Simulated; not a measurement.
Values are calculated unless marked as measured or tabulated.
Ac II, configuration [Rn] 7s2.

Code: a radial shooting solver on a logarithmic mesh with Libxc functionals. Model: scalar-relativistic Kohn-Sham, PBEsol, spin-polarised, spherical densities, point nucleus.

Energy parts (eV):
| part | energy |
|---|---|
| total | -699257.93 |
| kinetic | 812449.26 |
| electron-nucleus | -1761333.35 |
| Hartree | 261549.69 |
| exchange-correlation | -11923.53 |

Orbitals (lengths in bohr, moments of r in powers of bohr):
| orbital | occ. | eigenvalue (eV) | <r> | <r^4> | <r^2> |
|---|---|---|---|---|---|
| 1s | 2 | -107096.8 | 0.01432 | 2.327e-07 | 0.0002868 |
| 2s | 2 | -19776.96 | 0.06017 | 0.00003240 | 0.004306 |
| 2p | 6 | -16602.61 | 0.05563 | 0.00002866 | 0.003792 |
| 3s | 2 | -4936.956 | 0.1552 | 0.001148 | 0.02759 |
| 3p | 6 | -4048.481 | 0.1588 | 0.001340 | 0.02927 |
| 3d | 10 | -3240.022 | 0.1442 | 0.001032 | 0.02432 |
| 4s | 2 | -1231.711 | 0.3377 | 0.02371 | 0.1286 |
| 4p | 6 | -941.2442 | 0.3626 | 0.03257 | 0.1493 |
| 4d | 10 | -636.2243 | 0.3774 | 0.04161 | 0.1640 |
| 4f | 14 | -307.9826 | 0.3788 | 0.05187 | 0.1688 |
| 5s | 2 | -269.9335 | 0.7138 | 0.4564 | 0.5694 |
| 5p | 6 | -182.2338 | 0.8047 | 0.7588 | 0.7268 |
| 5d | 10 | -87.2687 | 0.9608 | 1.687 | 1.050 |
| 6s | 2 | -47.7428 | 1.594 | 11.54 | 2.837 |
| 6p | 6 | -27.0614 | 1.956 | 27.51 | 4.300 |
| 7s | 2 | -9.3165 | 3.917 | 420.9 | 17.10 |

The highest occupied level is 7s at -9.316 eV. The density falls to 0.001 e/bohr^3 at r = 5.13 bohr. Summed over all electrons, <r^2> = 87.33 bohr^2, which gives a Langevin (diamagnetic) susceptibility term of -69.2 x 10^-6 cm^3/mol.

Run time: the calculation behind this needed 0.39 s of wall time on one thread (processor not recorded).
